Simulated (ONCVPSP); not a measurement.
# Pseudopotential generation for Sr: ONCV, LDA (Perdew-Wang 92), scalar-relativistic.

Sr, optimised norm-conserving Vanderbilt (ONCV), made with ONCVPSP 4.0.1 (LDA (Perdew-Wang 92), scalar-relativistic). Core [Ar] 3d10, reference 4s2 4p6 5s1.75 5p0.25. Waves: 4s+5s: rc 2.50 bohr, ncon 4, nbas 8, qcut 4.6 1/bohr, 2 projectors; 4p+5p: rc 2.65 bohr, ncon 5, nbas 8, qcut 5.9 1/bohr, 2 projectors; d scattering state at 0.22 Ha: rc 2.70 bohr, ncon 4, nbas 9, qcut 4.1 1/bohr, 2 projectors, debl 1.9 Ha. Local part: polynomial inside 1.80 bohr (lpopt 5, dvloc0 2 Ha). Core correction: none.

In the d channel the program set the typed energies aside and used 0.050, 1.950 Ha.

All-electron outer shells of the reference configuration (LDA (PZ), scalar-relativistic, ld1.x):

```tsv
shell	level (eV)	outermost node (bohr)	outermost maximum (bohr)
3d	-128.58	–	0.38
4s	-41.26	0.59	1.19
4p	-23.19	0.61	1.32
5s	-3.83	1.65	3.58
5p	-1.48	1.96	4.83
```

Task: Does the generator finish with these settings?

Result: Yes, a potential is produced and its reference levels are reproduced.

Task: Estimate the cutoffs (Ha) at which the residual kinetic energy of the hardest occupied pseudo-wave falls to 1 and 0.1 mHa per electron.

Result: 8.0 Ha and 9.5 Ha. The cutoffs count occupied waves only; projector 2 of the d channel, the hardest unoccupied one, needs 22 Ha at the loose tolerance.

Task: What does a ghost test show?

Result: No bound ghost flagged; no localised positive-energy state flagged.

Task: Which valence shell sets the plane-wave cutoff?

Result: 4p: 8 Ha for 1 mHa per electron, against 6 Ha for 5p.

Task: Tests: 4s2 4p6 5s2 5p0; 4s2 4p6 5s1 5p0; 4s2 4p6 5s0 5p0; 4s1 4p6 5s2 5p0. Which has the largest error in its energy relative to the reference configuration, and how large is it?

Result: 4s1 4p6 5s2 5p0, with -231 meV (all-electron minus pseudo) on +46.49 eV.

Run time: the ONCVPSP run behind this needed 4.9 s of wall time on one thread (processor not recorded).
